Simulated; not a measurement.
`C[Se]C(O)O` + `[Cl][SnH3]` → `C[Se][SnH2][Cl]` + `OCO`  (formal exchange of groups at the Se–C bond)

Calculated with an electronic-structure code (gas phase, PBE0-D4/def2-TZVP geometries, no zero-point term in ΔE). CCSD(T)/CBS is the MP2 limit (def2-TZVPP, def2-QZVPP) plus CCSD(T) − MP2 in def2-TZVPP, frozen cores. This one scheme is used for every species. DFT in def2-TZVPP. def2 core potentials past Kr. For Se, Sn outer-core shells are correlated without core-valence functions, which leaves a few kJ/mol of doubt a bond. Scalar relativity is left out up to krypton. Each species was taken in one conformer, which may not be the lowest.

```
  level  ΔE (kJ/mol)
ωB97M-V       -112.3
 B2PLYP       -117.2
```

What does CCSD(T)/CBS give? (Estimate.)

The program gave: -123.3 kJ/mol. The listed levels differ from it by 11.0, 6.1 kJ/mol.

Largest T1 diagnostic among the species: 0.012.

From PBE to PBE0 (25 % exact exchange), in def2-TZVPP and without D4, ΔE moves by −4.3 kJ/mol. In def2-TZVPP, CCSD(T) changes the Hartree–Fock value by +16.3 kJ/mol (the triples alone add +2.2 kJ/mol) and MP2 changes it by +10.4 kJ/mol.

CCSD(T)/CBS has its own doubt, a few kJ/mol and more with outer-core shells, so smaller differences from it don't rank the levels.

Wall times of runs on species here (5 to 11 atoms): PBE0-D4/def2-TZVPP single point (4 runs), 1 to 4.2 s each; CCSD(T)/def2-TZVPP single point (4 runs), 5.5 s to 6 min each. They ran on 2 to 4 threads of various AMD EPYC and Arm Neoverse processors (where recorded). Some hosts were shared, and the program was a development build.
